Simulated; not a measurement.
Reaction (formal exchange of groups at the Si–C bond): `C[SiH]([AlH2])Cl` + `COCO` → `[AlH2][SiH2]Cl` + `COCOC`

Computed with an electronic-structure code on PBE0-D4/def2-TZVP structures; ΔE is electronic, products minus reactants. CCSD(T)/CBS adds triple-zeta CCSD(T) − MP2 to the extrapolated MP2 energy (def2 sets, frozen cores). This one scheme is used for every species. DFT in def2-TZVPP. B3LYP here is the variant with VWN-RPA as its local correlation; programs differ in this. One conformer a species, not always the lowest.

`C[SiH]([AlH2])Cl`:

Z-matrix (Å, degrees):
```
C
Si 1 1.873
H 1 1.092 2 111.3
H 1 1.094 2 110.0 3 120.2
H 1 1.092 2 110.3 3 -120.3
Al 2 2.466 1 114.8 3 -58.9
Cl 2 2.082 1 107.8 3 62.7
H 2 1.493 1 108.2 3 176.4
H 6 1.591 2 119.3 1 -60.7
H 6 1.587 2 121.3 1 119.0
```

`COCO`:

Cartesian coordinates in Å:
```
C -1.153 0.291 -0.620
O 0.132 0.795 -0.331
C 1.017 -0.179 0.117
O 0.693 -0.692 1.376
H -1.754 1.128 -0.975
H -1.106 -0.474 -1.407
H -1.624 -0.145 0.266
H 2.002 0.300 0.116
H 1.023 -1.046 -0.556
H 0.771 0.022 2.016
```

`[AlH2][SiH2]Cl`:

Z-matrix (Å, degrees):
```
Si
Cl 1 2.088
Al 1 2.457 2 101.6
H 1 1.488 2 106.6 3 -122.7
H 1 1.488 2 106.6 3 122.7
H 3 1.586 1 119.6 2 87.5
H 3 1.586 1 119.7 2 -88.0
```

`COCOC`:

Cartesian coordinates in Å:
```
C 0.528 -1.482 1.008
O 0.731 -0.908 -0.262
C -0.435 -0.403 -0.829
O -0.953 0.703 -0.160
C -0.135 1.845 -0.260
H 1.487 -1.881 1.338
H -0.202 -2.300 0.957
H 0.174 -0.743 1.735
H -1.234 -1.155 -0.814
H -0.170 -0.146 -1.863
H -0.650 2.655 0.256
H 0.017 2.129 -1.310
H 0.843 1.685 0.204
```

| level | ΔE (kcal/mol) | difference from CCSD(T)/CBS |
| --- | --- | --- |
| PBE0-D4 | 20.9 | 0.0 |
| r2SCAN | 20.7 | -0.2 |
| PBE0 | 20.8 | -0.1 |
| B3LYP | 19.1 | -1.8 |
| HF/def2-TZVPP | 17.6 | -3.3 |
| SCS-MP2/def2-TZVPP | 20.0 | -0.9 |
| CCSD/def2-TZVPP | 19.9 | -1.0 |
| MP2/def2-QZVPP | 22.2 | 1.3 |
| HF/CBS(def2) | 17.6 | -3.3 |
| MP2/CBS(def2) | 22.5 | 1.6 |
| CCSD(T)/CBS | 20.9 | 0 |

Largest T1 diagnostic among the species: 0.011.

In def2-TZVPP, CCSD(T) changes the Hartree–Fock value by +2.4 kcal/mol (the triples alone add +0.1 kcal/mol) and MP2 changes it by +4.0 kcal/mol.

CCSD(T)/CBS has its own doubt, a few kJ/mol and more with outer-core shells, so smaller differences from it don't rank the levels.

Wall times of runs on species here (7 to 13 atoms): PBE0-D4/def2-TZVPP single point (4 runs), 2.2 to 5.5 s each on 2 to 4 threads; MP2/def2-QZVPP single point (3 runs), 12 to 32 s each on 2 to 4 threads; PBE0-D4/def2-TZVP relaxation (4 runs), 16 to 58 s each on 2 to 4 threads; CCSD(T)/def2-QZVPP single point, 31 s on one NVIDIA H100 GPU, with 2 threads; CCSD(T)/def2-TZVPP single point (4 runs), 6.5 s to 7.4 min each on 2 to 4 threads, plus one NVIDIA H100 GPU for one of the runs; PBE0-D4/def2-TZVP vibrational analysis (3 runs), 69 s to 3.5 min each on 2 to 4 threads. They ran on various AMD EPYC and Arm Neoverse processors. The hosts and some GPUs were shared, so the times are rough. The program was a development build.
